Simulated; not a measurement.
Reactions of CH₃F₃OSi (`FC(F)(F)O[SiH3]`).

Calculated with an electronic-structure code (gas phase, PBE0-D4/def2-TZVP geometries, no zero-point term in ΔE). CCSD(T)/CBS adds triple-zeta CCSD(T) − MP2 to the extrapolated MP2 energy (def2 sets, frozen cores). This one scheme is used for every species, atoms too. No spin–orbit coupling; open shells (•) take unrestricted orbitals. Spin–orbit coupling would lower the free atoms: a little for C, F, O, Si. For Ge outer-core shells are correlated without core-valence functions, so the limit isn't a true one: a few kJ/mol of doubt a bond, and 10 to 20 or more in all where bonds break to atoms. Scalar relativity is left out up to krypton. One conformer a species, not always the lowest.

(1) Order these by ΔE at CCSD(T)/CBS, lowest first. (An estimate is asked.)
A. `FC(F)(F)O[SiH3]` → `CO[Si](F)(F)F`
B. `FC(F)(F)O[SiH3]` + `[SiH3][SiH2][SiH2][SiH2][GeH3]` → `[SiH3][SiH2][SiH2][SiH2][GeH2][SiH3]` + `OC(F)(F)F`
C. `FC(F)(F)O[SiH3]` → C• + 3 F• + 3 H• + O• + Si•
D. `FC(F)(F)O[SiH3]` + NH₃ → `N[SiH3]` + `OC(F)(F)F`
E. `FC(F)(F)O[SiH3]` + H₂ → `FC(F)O[SiH3]` + H–F
F. `FC(F)(F)O[SiH3]` + `FC1NCO1` → `FC1OCN1[SiH3]` + `OC(F)(F)F`
G. `FC(F)(F)O[SiH3]` + `C[CH2][AlH][AlH2]` → `C[CH]([SiH3])[AlH][AlH2]` + `OC(F)(F)F`
H. `FC(F)(F)O[SiH3]` → `OC(F)(F)F` + `[SiH2]`

Largest T1 diagnostic: 0.014, for `[SiH2]`.

Results:

(1) A (-575.0 kJ/mol), E (-54.2 kJ/mol), F (+35.5 kJ/mol), D (+43.5 kJ/mol), B (+57.6 kJ/mol), G (+75.8 kJ/mol), H (+320.0 kJ/mol), C (+3354.5 kJ/mol).

Wall times of runs on species here (2 to 20 atoms): PBE0-D4/def2-TZVP relaxation (15 runs), 0.15 s to 2.4 min each on 2 to 4 threads, plus one NVIDIA H100 GPU for 2 of the runs; PBE0-D4/def2-TZVP vibrational analysis (11 runs), 0.15 s to 4.2 min each on 2 to 4 threads. They ran on various AMD EPYC, Arm Neoverse and Intel Xeon processors (where recorded). Some hosts and some GPUs were shared, and the program was a development build.
